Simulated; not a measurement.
Pa4.5+, 86.5 electrons, occupied as [Xe] 4f14 5d10 5f(up 1, down 1) 6p6 6s(up 0.5, down 0) (fractional occupations, a model configuration). Calculated with a radial shooting solver on a logarithmic mesh with Libxc functionals: scalar-relativistic Kohn-Sham, r2SCAN, spin-polarised, spherical densities, finite nucleus; meta-GGA in the generalised Kohn-Sham scheme; Fermi nuclear charge, rms radius 5.6995 fm.

X-ray form factor f0, the Fourier transform of the density (f0(0) = 86.5):

| sin(theta)/lambda (1/angstrom) | f0 (electrons) |
|---|---|
| 0.05 | 85.675 |
| 0.1 | 83.357 |
| 0.15 | 79.953 |
| 0.2 | 75.964 |
| 0.25 | 71.836 |
| 0.3 | 67.863 |
| 0.4 | 60.815 |
| 0.5 | 54.870 |
| 0.6 | 49.708 |
| 0.8 | 41.239 |
| 1 | 34.858 |
| 1.25 | 28.730 |
| 1.5 | 23.844 |
| 2 | 17.305 |

Cost: the calculation behind this needed 0.35 s of wall time on one thread (processor not recorded).
